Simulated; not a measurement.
Results of a calculation; reference values are marked as such.
Effect of the nuclear size on neutral meitnerium, [Rn] 5f14 6d7 7s2. Code: a radial shooting solver on a logarithmic mesh with Libxc functionals. Model: Dirac Kohn-Sham, relativistic LDA (MacDonald-Vosko exchange, VWN5 correlation), spin-unpolarised, spherical densities, finite nucleus; open shells are shared between the two j in proportion to 2j + 1; Fermi nuclear charge, rms radius 6.02 fm. The rms radius is varied about that value; shifts are against it.

rms radius (fm)  total energy shift (eV)  density at nucleus (e/bohr^3)  1s1/2 shift (meV)  2s1/2 shift (meV)  6s1/2 shift (meV)  6p1/2 shift (meV)  7s1/2 shift (meV)  6d5/2 shift (meV)  7p1/2 (empty) shift (meV)
5.3454                              -409                      2.897e+07            -147000             -30200               -137              -13.0              -12.8               5.71                       1.04
5.5621                              -279                      2.799e+07            -100000             -20500              -93.3              -8.88              -8.74               3.88                      0.705
6.0196                                 0                      2.615e+07              0.000              0.000              0.000              0.000              0.000              0.000                      0.000
6.2784                               159                      2.522e+07              57200              11700               53.2               5.09               4.98              -2.22                     -0.401
7.1573                               706                      2.252e+07             254000              51900                236               22.7               22.0              -9.84                      -1.77

Slopes of the eigenvalues against <r^2> in GHz/fm^2, as finite differences over the two radii next to the reference (eigenvalue slopes, not the field-shift constants of lines): 1s1/2 4480000, 2s1/2 919000, 6s1/2 4180, 6p1/2 398, 7s1/2 391, 6d5/2 -174, 7p1/2 (empty) -31.5.

Cost: 5 timed runs behind this needed 0.17 to 0.23 s of wall time each (median 0.18 s), on one thread (processor not recorded).
